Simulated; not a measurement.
The numbers below are computed, except where a source is named.
All-electron atom: the hassium anion Hs- in [Rn] 5f14 6d7 7s2.

Code: a radial shooting solver on a logarithmic mesh with Libxc functionals. Model: scalar-relativistic Kohn-Sham, r2SCAN, spin-unpolarised, spherical densities, finite nucleus; meta-GGA in the generalised Kohn-Sham scheme; Fermi nuclear charge, rms radius 5.97 fm (estimated from 0.836 A^(1/3) + 0.57 fm); hard spherical wall at 7 bohr.

Energy parts (Ry):
total: -85061.0770
kinetic: 109256.9922
electron-nucleus: -223794.2696
Hartree: 30748.9137
exchange-correlation: -1272.7133

Orbitals (lengths in bohr, moments of r in powers of bohr; r(90%) holds 90 % of the orbital's charge):
orbital  occ.  eigenvalue (Ry)  r(90%)
1s          2        -12810.23  0.0199
2s          2        -2564.117  0.0696
2p          6        -1975.205  0.0717
3s          2        -680.6446   0.169
3p          6        -522.2369   0.185
3d         10        -418.1198   0.175
4s          2        -190.1601   0.350
4p          6        -138.7134   0.391
4d         10        -98.87049   0.413
4f         14        -60.80194   0.408
5s          2        -46.69241   0.688
5p          6        -29.90741   0.794
5d         10        -15.65993   0.919
6s          2         -7.13902    1.46
6p          6         -2.88576    1.87
5f         14         -2.53890    1.23
7s          2         -0.02776    4.30
6d          7          0.22763    3.57
7p          0          0.46993    5.33
7d          0          0.98766    5.83
6f          0          1.14509    5.81

The highest occupied level is 6d at 3.097 eV. Summed over all electrons, <r^2> = 94.53 bohr^2, which gives a Langevin (diamagnetic) susceptibility term of -74.9 x 10^-6 cm^3/mol. The electron density at the nucleus is 2.82e+07 e/bohr^3 (large components only). The density falls to 0.001 e/bohr^3 at r = 4.96 bohr. The pressure on the wall is 1.36 GPa.

Run on one thread of a shared host, so times are rough (Arm Neoverse V2): 0.16 s of CPU time, 0.16 s wall, 11 iterations on 1971 mesh points.
